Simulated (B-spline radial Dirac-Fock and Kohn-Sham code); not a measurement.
Method: multi-electron Dirac-Fock with separately optimised hole states, Breit and Lamb-shift corrections added in first order. Computed with a radial B-spline solver. Free neutral atoms.

Question: Order these X-ray lines by photon energy, lowest first.
A. Pu Lγ3
B. Lr Lβ6
C. U Lγ5
D. Pu Lβ6
E. Zr Kβ2'
F. Rn Lγ6

Answer: D (16489.6 eV), F (17281.0 eV), E (17968.7 eV), C (19499.6 eV), B (20172.7 eV), A (21982.8 eV).
